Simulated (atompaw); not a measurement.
# What the settings do to the PAW (atompaw) potential of antimony

Base potential:

antimony, PAW, made with atompaw 4.2.0.5 (LDA (PW92), scalar-relativistic). Core [Ar] 3d10, reference 4s2 4p6 4d10 5s2 5p3. Waves: 4s (bound): rc 1.35 bohr; 5s (bound): rc 1.65 bohr; 4p (bound): rc 1.40 bohr; 5p (bound): rc 1.65 bohr; 4d (bound): rc 1.65 bohr; 4d channel at -0.1 Ry: rc 1.25 bohr. Local part: troulliermartins scheme with l = 3 at 0 Ry, radius 1.20 bohr. Core correction: smooth core density matched at 1.20 bohr. Augmentation charge: besselshape compensation charge, radius 1.25 bohr; PAW radius 1.65 bohr; waves and projectors: custom rrkj vanderbiltortho.

Cutoffs, loose and tight: the cutoffs (Ry, on a coarse ladder) from which the occupation-weighted sum of valence levels, in a spherical-Bessel basis at the reference potential, stays within 10 and 1 mRy of its value at 400 Ry. They see the waves, projectors and local potential, not the compensation charge or the core. A dash means not determined.

A true bound ghost makes a file unfit for plane-wave use even where its test errors are small: the radial tests pick states by their node count and pass the ghost by.

| change | outcome | cutoff, loose | cutoff, tight | bound ghosts |
| --- | --- | --- | --- | --- |
| base | generated | 60 Ry | 100 Ry | s |
| reference 4s2 4p6 4d10 5s2 5p2.5 | generated | 60 Ry | 100 Ry | s |
| wave 4d channel at -0.1 Ry: rc 1.25 bohr becomes 4d channel at -2.26 Ry: rc 1.25 bohr | failed: atompaw: The overlap operator has at least one negative eigenvalue! | – | – | – |
| all radii scaled by about 0.92 (s 1.24, p 1.28, d 1.52 bohr); local potential troulliermartins scheme with l = 3 at 0 Ry, radius 1.10 bohr; augmentation besselshape compensation charge, radius 1.14 bohr; PAW radius 1.52 bohr; waves and projectors: custom rrkj vanderbiltortho; core correction smooth core density matched at 1.10 bohr | failed: atompaw: The overlap operator has at least one negative eigenvalue! | – | – | – |
| augmentation besselshape compensation charge, radius 1.44 bohr; PAW radius 1.65 bohr; waves and projectors: custom rrkj vanderbiltortho | generated | 60 Ry | 100 Ry | s |
| augmentation sinc compensation charge, radius 1.25 bohr; PAW radius 1.65 bohr; waves and projectors: custom rrkj vanderbiltortho | generated | 60 Ry | 100 Ry | s |
| wave 4d channel at -0.1 Ry: rc 1.25 bohr becomes 4d channel at -0.1 Ry: rc 1.06 bohr | failed: atompaw: The overlap operator has at least one negative eigenvalue! | – | – | – |

(1) What comes out with this change to the base: local potential troulliermartins scheme with l = 3 at 0 Ry, radius 1.32 bohr?

## Answers

(1) outcome: generated; cutoff, loose: 60 Ry; cutoff, tight: 100 Ry; bound ghosts: none.

Time and hardware: 8 timed runs behind this (3 unconverged or failed) lasted 1.6 to 2.4 s of wall time each (median 2.1 s), on one thread (processor not recorded).
